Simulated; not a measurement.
Results of a calculation; reference values are marked as such.
All-electron atom: Fr LXXXIV in [He] 2s2.

Level of theory: non-relativistic Kohn-Sham, exchange-only LDA, spin-polarised, spherical densities, point nucleus; relativity is left out, which matters for an element this heavy (a radial shooting solver on a logarithmic mesh with Libxc functionals).

Energy parts (eV):
total: -253518.97
kinetic: 253518.97
electron-nucleus: -510949.27
Hartree: 5596.19
exchange: -1684.86

Orbitals (lengths in bohr, moments of r in powers of bohr; r(max) is where P^2 peaks):
orbital,occ.,eigenvalue (eV),<r>,r(max),<r^2>
1s,2,-99927.78,0.01734,0.01154,0.0004015
2s,2,-24314.41,0.07019,0.06108,0.005749

The highest occupied level is 2s at -24314 eV. Summed over all electrons, <r^2> = 0.01230 bohr^2, which gives a Langevin (diamagnetic) susceptibility term of -0.00974 x 10^-6 cm^3/mol.

Cost: the run behind this took 0.09 s (wall time) on one thread (processor not recorded).
